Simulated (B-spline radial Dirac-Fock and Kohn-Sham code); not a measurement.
# Core and valence levels of Db²⁸⁺

System: Db²⁸⁺ in the configuration [Xe] 4f14 5d9 (predicted ground configuration); nuclear rms radius 5.9599 fm (A = 268).

The run's input, task.json:

```json
{"items": [{
  "Z": 105,
  "q": 28,
  "cfg": [[1, 0, 2], [2, 0, 2], [2, 1, 6], [3, 0, 2], [3, 1, 6], [3, 2, 10], [4, 0, 2], [4, 1, 6], [4, 2, 10], [4, 3, 14], [5, 0, 2], [5, 1, 6], [5, 2, 9]],
  "A": 268,
  "rrms": 5.9599,
  "do": ["binding"]
}]}
```

Launch: `python xray_run.py task.json out`

Method: Dirac-Fock (average of configuration) total-energy differences with a finite nucleus, the Breit interaction including its frequency dependence, and self-energy and vacuum-polarisation corrections. Computed with a radial finite-basis atomic code. Electron correlation is not included. Energies are counted from the vacuum level. Subshells whose hole state is unreliable or did not converge are left out.

All terms are in eV, carry their sign (relaxation lowers the binding energy) and add up to the binding energy; ⟨r⟩ is the mean radius of the orbital in the initial state.

```tsv
subshell	−ε (Koopmans)	relaxation	Breit	self-energy	vacuum polarisation	binding energy	⟨r⟩ (bohr)
K	162811.3	-106.02	-771.84	-600.33	186.04	161519.1	0.011
L1	32917.2	-57.65	-103.82	-108.62	33.41	32680.5	0.045
L2	31910.4	-64.78	-172.50	-18.22	6.48	31661.4	0.036
L3	24333.5	-55.19	-80.83	-10.04	-0.90	24186.5	0.048
M1	9318.2	-28.18	-22.06	-25.45	8.01	9250.6	0.119
M2	8852.2	-30.17	-36.64	-4.99	1.74	8782.1	0.111
M3	7031.1	-25.17	-16.21	-2.87	-0.29	6986.6	0.133
M4	6318.2	-29.27	-15.38	1.37	-0.32	6274.6	0.114
N1	3150.3	-9.32	-5.78	-7.17	2.28	3130.4	0.256
N2	2929.6	-9.66	-9.57	-1.29	0.49	2909.6	0.252
N3	2414.6	-7.43	-3.73	-0.72	-0.10	2402.6	0.291
N4	2071.1	-7.94	-3.17	0.42	-0.10	2060.4	0.284
N6	1530.6	-8.65	-0.70	0.42	-0.08	1521.6	0.274
N7	1505.3	-8.32	-0.10	0.33	-0.08	1497.1	0.279
O1	1306.1	-1.66	-1.74	-2.15	0.69	1301.3	0.504
O2	1206.3	-1.64	-2.75	-0.36	0.14	1201.7	0.512
O3	1053.5	-1.17	-1.04	-0.20	-0.03	1051.0	0.576
O4,5	885.2	-1.03	-0.58	0.09	-0.03	883.6	0.618
```

For the deepest level, K (1s), the Breit terms make up -0.478 % of the binding energy, QED -0.256 % and orbital relaxation -0.066 %.

Spin-orbit splittings: 2p 7474.8 eV, 3p 1795.6 eV, 4p 507.0 eV, 4f 24.54 eV, 5p 150.7 eV.

Going to the tabulated ground configuration of the next ion removes an electron from O4,5 (5d), computed at 883.6 eV. NIST lists 872 ± 4 eV as the ionisation energy of this species (theoretical), -11.61 eV from the computed value. Where a p, d or f shell is open in either ion the computed value averages over both j values and all terms, while the table refers to the lowest levels; that difference holds spin-orbit splitting (largest in heavy or highly charged ions), term energies where several electrons share open shells, and correlation, and it can reach 10 % or more.
